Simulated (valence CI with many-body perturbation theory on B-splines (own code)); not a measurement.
# E1 transitions of Bk82+

Calculated by configuration interaction combined with many-body perturbation theory (CI+MBPT): five valence electrons over a frozen Dirac-Fock core [Ne], a basis of 9 s, 9 p, 8 d, 6 f, 3 g, 1 h functions for each j, with the one-electron correlation potential Σ1, the two-electron term Σ2, the three-electron term Σ3, Breit, model QED; selected CI, second order for the rest (own B-spline code, finite nucleus).

No measured spectrum was set against this ion. As an estimate, large intervals hold to a few tenths of a per cent, small ones and those within an open d or f shell to about a per cent. Among the levels kept, up to 620 cm⁻¹ of a level comes from second order outside the variational space, and about a tenth of that is noise between levels of different J, which matters for small intervals.

Lines 151 to 200 of 221 in falling wavelength, among levels below 176.00 Ry, chosen from the strongest by gf and those to the six lowest levels. Wavelengths and rates use the calculated energies. Electric multipoles are in the length gauge, E1 and E2 with the static RPA response of the core. Weak lines are less certain than strong ones. Lines between different terms over intervals too small for the method are left out, as are lines whose strength nearly cancels. The highest levels of a list are the least certain.

Levels are named by their leading jj configuration (3d3/2^4 stands for four electrons in 3d with j = 3/2), which in mixed levels can hold well under half, so a name can repeat and another be missing. Letters in brackets count levels of one name in rising energy.

| λ vac (nm) | Upper | Lower | A (s⁻¹) | log gf | Branch % |
| --- | --- | --- | --- | --- | --- |
| 1.841 | (3s^2 3p1/2 3d3/2 3d5/2) J=5/2 [a] | (3s 3p1/2^2 3p3/2^2) J=5/2 | 5.56e+10 | -1.77 | 1.8 |
| 1.830 | (3s^2 3p1/2 3d3/2 3d5/2) J=7/2 [a] | (3s 3p1/2^2 3p3/2^2) J=5/2 | 4.30e+10 | -1.76 | 2.0 |
| 1.822 | (3s 3p1/2^2 3p3/2 3d5/2) J=3/2 [b] | (3s 3p1/2^2 3p3/2^2) J=5/2 | 6.60e+10 | -1.88 | 0.9 |
| 1.745 | (3s^2 3p1/2 3d3/2 3d5/2) J=7/2 [b] | (3s^2 3p1/2 3p3/2 3d3/2) J=5/2 [a] | 2.93e+10 | -1.97 | 0.1 |
| 1.744 | (3s^2 3p1/2 3p3/2^2) J=3/2 | (3s^2 3p1/2^2 3d5/2) J=5/2 | 2.74e+07 | -5.30 | 0.1 |
| 1.708 | (3s^2 3p1/2 3p3/2^2) J=5/2 | (3s^2 3p1/2^2 3d5/2) J=5/2 | 4.31e+08 | -3.95 | 3.1 |
| 1.380 | (3s 3p1/2^2 3d3/2^2) J=3/2 | (3s^2 3p1/2 3p3/2^2) J=1/2 | 6.44e+05 | -7.13 | 0.0 |
| 1.346 | (3s 3p1/2^2 3d3/2^2) J=3/2 | (3s^2 3p1/2 3p3/2^2) J=5/2 | 2.87e+07 | -5.51 | 0.0 |
| 1.325 | (3s 3p1/2^2 3d3/2^2) J=5/2 | (3s^2 3p1/2 3p3/2^2) J=5/2 | 1.41e+07 | -5.65 | 0.0 |
| 1.325 | (3s 3p1/2^2 3d3/2^2) J=3/2 | (3s^2 3p1/2 3p3/2^2) J=3/2 | 4.05e+05 | -7.37 | 0.0 |
| 1.313 | (3s 3p1/2^2 3d3/2^2) J=1/2 | (3s^2 3p1/2 3p3/2^2) J=1/2 | 2.01e+04 | -8.98 | 0.0 |
| 1.304 | (3s 3p1/2^2 3d3/2^2) J=5/2 | (3s^2 3p1/2 3p3/2^2) J=3/2 | 9.82e+07 | -4.82 | 0.1 |
| 1.263 | (3s 3p1/2^2 3d3/2^2) J=1/2 | (3s^2 3p1/2 3p3/2^2) J=3/2 | 9.32e+07 | -5.35 | 0.1 |
| 1.223 | (3s^2 3p1/2 3p3/2^2) J=3/2 | (3s^2 3p1/2^2 3d3/2) J=3/2 | 5.13e+06 | -6.34 | 0.0 |
| 1.205 | (3s^2 3p1/2 3p3/2^2) J=5/2 | (3s^2 3p1/2^2 3d3/2) J=3/2 | 8.53e+09 | -2.95 | 60.7 |
| 1.179 | (3s^2 3p1/2 3p3/2^2) J=1/2 | (3s^2 3p1/2^2 3d3/2) J=3/2 | 6.69e+08 | -4.55 | 5.2 |
| 0.9470 | (3s 3p1/2^2 3p3/2 3d3/2) J=5/2 [a] | (3s^2 3p1/2^2 3d5/2) J=5/2 | 4.81e+08 | -4.41 | 0.3 |
| 0.9453 | (3s 3p1/2^2 3p3/2 3d3/2) J=3/2 [a] | (3s^2 3p1/2^2 3d5/2) J=5/2 | 5.55e+08 | -4.53 | 0.1 |
| 0.9355 | (3s 3p1/2^2 3p3/2 3d3/2) J=7/2 | (3s^2 3p1/2^2 3d5/2) J=5/2 | 8.48e+10 | -2.05 | 50.5 |
| 0.9204 | (3s 3p1/2^2 3p3/2 3d3/2) J=3/2 [b] | (3s^2 3p1/2^2 3d5/2) J=5/2 | 1.07e+10 | -3.26 | 0.2 |
| 0.9166 | (3s^2 3p1/2 3d3/2^2) J=5/2 | (3s^2 3p1/2^2 3d5/2) J=5/2 | 1.38e+10 | -2.98 | 0.3 |
| 0.8921 | (3s 3p1/2^2 3p3/2 3d3/2) J=5/2 [b] | (3s^2 3p1/2^2 3d5/2) J=5/2 | 5.67e+09 | -3.39 | 0.0 |
| 0.8524 | (3s^2 3p1/2 3d3/2^2) J=3/2 | (3s^2 3p1/2^2 3d5/2) J=5/2 | 1.49e+10 | -3.19 | 0.0 |
| 0.7691 | (3s 3p1/2^2 3p3/2 3d3/2) J=5/2 [a] | (3s^2 3p1/2^2 3d3/2) J=3/2 | 8.35e+10 | -2.35 | 48.8 |
| 0.7679 | (3s 3p1/2^2 3p3/2 3d3/2) J=3/2 [a] | (3s^2 3p1/2^2 3d3/2) J=3/2 | 6.65e+11 | -1.63 | 85.2 |
| 0.7671 | (3s 3p1/2^2 3p3/2 3d5/2) J=5/2 | (3s^2 3p1/2^2 3d5/2) J=5/2 | 2.42e+12 | -0.89 | 71.9 |
| 0.7669 | (3s 3p1/2^2 3p3/2^2) J=5/2 | (3s^2 3p1/2^2 3p3/2) J=3/2 | 3.58e+12 | -0.72 | 98.3 |
| 0.7658 | (3s 3p1/2^2 3p3/2 3d3/2) J=1/2 [a] | (3s^2 3p1/2^2 3d3/2) J=3/2 | 9.10e+10 | -2.80 | 50.5 |
| 0.7627 | (3s 3p1/2^2 3p3/2 3d5/2) J=7/2 [a] | (3s^2 3p1/2^2 3d5/2) J=5/2 | 4.23e+11 | -1.53 | 23.4 |
| 0.7598 | (3s 3p1/2^2 3p3/2 3d5/2) J=3/2 [a] | (3s^2 3p1/2^2 3d5/2) J=5/2 | 1.75e+12 | -1.22 | 59.8 |
| 0.7538 | (3s 3p1/2^2 3p3/2 3d5/2) J=7/2 [b] | (3s^2 3p1/2^2 3d5/2) J=5/2 | 9.52e+12 | -0.19 | 91.9 |
| 0.7523 | (3s^2 3p1/2 3p3/2 3d3/2) J=3/2 [a] | (3s^2 3p1/2^2 3p3/2) J=3/2 | 4.30e+12 | -0.84 | 98.1 |
| 0.7514 | (3s 3p1/2^2 3p3/2 3d3/2) J=3/2 [b] | (3s^2 3p1/2^2 3d3/2) J=3/2 | 4.84e+12 | -0.79 | 96.5 |
| 0.7489 | (3s^2 3p1/2 3d3/2^2) J=5/2 | (3s^2 3p1/2^2 3d3/2) J=3/2 | 3.92e+12 | -0.70 | 97.0 |
| 0.7477 | (3s 3p1/2^2 3p3/2^2) J=1/2 | (3s^2 3p1/2^2 3p3/2) J=3/2 | 5.22e+12 | -1.06 | 98.9 |
| 0.7467 | (3s^2 3p1/2 3d3/2 3d5/2) J=5/2 [a] | (3s^2 3p1/2^2 3d5/2) J=5/2 | 1.11e+12 | -1.25 | 37.0 |
| 0.7462 | (3s^2 3p1/2 3p3/2 3d3/2) J=5/2 [a] | (3s^2 3p1/2^2 3p3/2) J=3/2 | 1.46e+08 | -5.14 | 0.5 |
| 0.7449 | (3s^2 3p1/2 3d3/2 3d5/2) J=7/2 [a] | (3s^2 3p1/2^2 3d5/2) J=5/2 | 8.59e+11 | -1.24 | 39.1 |
| 0.7434 | (3s 3p1/2^2 3p3/2 3d5/2) J=3/2 [b] | (3s^2 3p1/2^2 3d5/2) J=5/2 | 6.03e+12 | -0.70 | 81.3 |
| 0.7432 | (3s^2 3p1/2 3p3/2 3d3/2) J=1/2 [a] | (3s^2 3p1/2^2 3p3/2) J=3/2 | 2.33e+11 | -2.41 | 81.2 |
| 0.7427 | (3s 3p1/2^2 3p3/2 3d3/2) J=1/2 [b] | (3s^2 3p1/2^2 3d3/2) J=3/2 | 1.19e+13 | -0.71 | 98.6 |
| 0.7421 | (3s^2 3p1/2 3p3/2 3d3/2) J=3/2 [b] | (3s^2 3p1/2^2 3p3/2) J=3/2 | 3.95e+12 | -0.88 | 98.1 |
| 0.7412 | (3s^2 3p1/2 3d3/2 3d5/2) J=5/2 [b] | (3s^2 3p1/2^2 3d5/2) J=5/2 | 2.58e+12 | -0.90 | 61.8 |
| 0.7388 | (3s^2 3p1/2 3d3/2 3d5/2) J=3/2 [a] | (3s^2 3p1/2^2 3d5/2) J=5/2 | 4.65e+11 | -1.82 | 22.0 |
| 0.7324 | (3s 3p1/2^2 3p3/2 3d3/2) J=5/2 [b] | (3s^2 3p1/2^2 3d3/2) J=3/2 | 3.84e+13 | 0.27 | 99.8 |
| 0.7191 | (3s^2 3p1/2 3p3/2 3d3/2) J=5/2 [b] | (3s^2 3p1/2^2 3p3/2) J=3/2 | 3.57e+13 | 0.22 | 100.0 |
| 0.7125 | (3s^2 3p1/2 3d3/2 3d5/2) J=5/2 [c] | (3s^2 3p1/2^2 3d5/2) J=5/2 | 6.25e+13 | 0.46 | 97.9 |
| 0.7116 | (3s^2 3p1/2 3d3/2 3d5/2) J=7/2 [b] | (3s^2 3p1/2^2 3d5/2) J=5/2 | 5.28e+13 | 0.51 | 97.4 |
| 0.7108 | (3s^2 3p1/2 3p3/2 3d3/2) J=1/2 [b] | (3s^2 3p1/2^2 3p3/2) J=3/2 | 5.30e+13 | -0.10 | 100.0 |
| 0.7086 | (3s^2 3p1/2 3d3/2^2) J=1/2 | (3s^2 3p1/2^2 3d3/2) J=3/2 | 5.07e+13 | -0.12 | 99.9 |

Run time: the run behind this took 2.4 min of wall time on one thread of Arm Neoverse V2. The host was shared with other jobs, which can slow a run.
